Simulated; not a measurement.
Th17+, 73 electrons, occupied as [Xe] 4f14 5d5 (the NIST ground configuration). All-electron calculation, scalar-relativistic Kohn-Sham, LDA (Slater exchange, VWN5 correlation), spin-polarised, spherical densities, finite nucleus; open shells are filled with parallel spins first (spin-orbit coupling, left out, can overturn this in heavy ions); Fermi nuclear charge, rms radius 5.7848 fm. Program: a radial shooting solver on a logarithmic mesh with Libxc functionals.

Normalised radial functions P(r) = r R(r), r in bohr:

| r | 4f up |
|---|---|
| 0.0006368 | 0.0000 |
| 0.0008291 | 0.0000 |
| 0.001088 | 0.0000 |
| 0.001429 | 0.0000 |
| 0.00186 | 0.0000 |
| 0.002442 | 0.0000 |
| 0.003205 | 0.0000 |
| 0.004173 | 0.0000 |
| 0.005477 | 0.0000 |
| 0.007132 | 0.0001 |
| 0.009362 | 0.0003 |
| 0.01229 | 0.0007 |
| 0.016 | 0.0018 |
| 0.021 | 0.0046 |
| 0.02735 | 0.0113 |
| 0.0359 | 0.0275 |
| 0.04712 | 0.0639 |
| 0.06135 | 0.1372 |
| 0.08053 | 0.2807 |
| 0.1057 | 0.5250 |
| 0.1376 | 0.8686 |
| 0.1807 | 1.2831 |
| 0.2352 | 1.6169 |
| 0.3088 | 1.7211 |
| 0.4053 | 1.4971 |
| 0.5278 | 1.0494 |
| 0.6927 | 0.5555 |
| 0.9093 | 0.2087 |
| 1.184 | 0.0528 |
| 1.554 | 0.0072 |
| 2.024 | 0.0005 |
| 2.656 | 0.0000 |

4f up: eigenvalue -649.47 eV, 0 radial nodes, <r> = 0.367 bohr, 90 % of the charge inside 0.569 bohr.

Timing: the calculation behind this needed 0.27 s of wall time on one thread (processor not recorded).
